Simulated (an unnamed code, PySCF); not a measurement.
The pair A = HCl (SMILES Cl) (first 2 atoms), B = AsH3 (SMILES [AsH3]); geometry from B3LYP-D3(BJ)/def2-TZVP. This isn't the hydrogen-bonded arrangement: the hydrogen of HCl doesn't point at arsenic's lone pair, so the energies below say nothing of how strongly that complex binds.
(charge 0, multiplicity 1):
```xyz
6

Cl     0.45832    -1.35212     0.35969
H     -0.71681    -0.95719     0.68776
As     0.15060     0.83473     3.52482
H     -0.73361    -0.40736     3.47267
H     -0.46807     1.39964     2.24989
H     -0.85594     1.57593     4.40157
```

No row carries a dispersion correction, PBE and B3LYP included, though the geometry was found with one. Rows in 6-31G* start afresh at each structure (6-31G* with six Cartesian d functions); the Pople sets are all-electron and without relativity.

Programs: unnamed code (Gaussian orbitals); PySCF for 6-31G* rows. Values without a source in brackets are computed.

Total energies (hartree), monomers frozen at their geometry in the pair:

| structure | HF/6-31G* | PBE/def2-TZVPPD | B3LYP/def2-TZVPPD |
|---|---|---|---|
| AB | -2695.6883420 | -2697.9475499 | -2698.5488402 |
| A in the pair's basis | -460.0600950 | -460.6291536 | -460.8377886 |
| B in the pair's basis | -2235.6297358 | -2237.3180358 | -2237.7117772 |
| A | -460.0598059 | -460.6291135 | -460.8377538 |
| B | -2235.6296510 | -2237.3179552 | -2237.7117033 |

Q: Work out the interaction energy without and with the counterpoise correction, and the superposition error, for each level.

A: 
E(AB) − E(A) − E(B), times 627.509 kcal/mol, with the monomers in their own basis and then in the pair's basis:
- HF/6-31G*: 0.70 uncorrected, 0.93 corrected; the monomers gain 0.23 kcal/mol from borrowed functions
- PBE/def2-TZVPPD: -0.30 uncorrected, -0.23 corrected; the monomers gain 0.08 kcal/mol from borrowed functions
- B3LYP/def2-TZVPPD: 0.39 uncorrected, 0.46 corrected; the monomers gain 0.07 kcal/mol from borrowed functions

The unnamed code is a quantum-chemistry and plane-wave program.
